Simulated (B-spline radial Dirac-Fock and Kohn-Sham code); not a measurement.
**Rn²⁺: non-radiative channels of the N4 vacancy**

System: Rn²⁺ in the configuration [Xe] 4f14 5d10 6s2 6p4.

Model: a relativistic independent-particle model: LDA orbitals of the hole state, radiative multipoles to third order, Auger rates from the Coulomb interaction with a continuum orbital, Dirac-Fock energies. Program: a radial finite-basis atomic code. Kinetic energies are configuration averages from the vacuum level; the two-hole energies are estimated from single-hole states.

```
transition  kinetic energy (eV)  width (meV)  share (%)
   N4-N6N6                42.59          319        4.8
   N4-N6N7                48.51         1020       15.5
   N4-N6O1                67.33          691       10.5
   N4-N6O2                122.4          581        8.8
   N4-N6O3                    –          767       11.6
   N4-N6O4                239.2          707       10.7
   N4-N6O5                243.8          736       11.1
   N4-N7O4                245.8          776       11.8
   N4-N6P1                275.4          117        1.8
   N4-O4O5                427.5          105        1.6
```

A dash stands for an energy that rests on an unreliable hole state.

Coster-Kronig rates are the weakest part of this model and often come out 1.5 to 2.5 times too large. The listed channels hold 88 % of the non-radiative rate. Summed by principal shells, of 6.60 eV in all: NNO 68.1 %, NNN 20.6 %, NOO 6.9 %, NNP 3.9 %, NOP 0.5 %.

Values without a named source are computed, but for edge energies of neutral atoms, which are taken from tables.
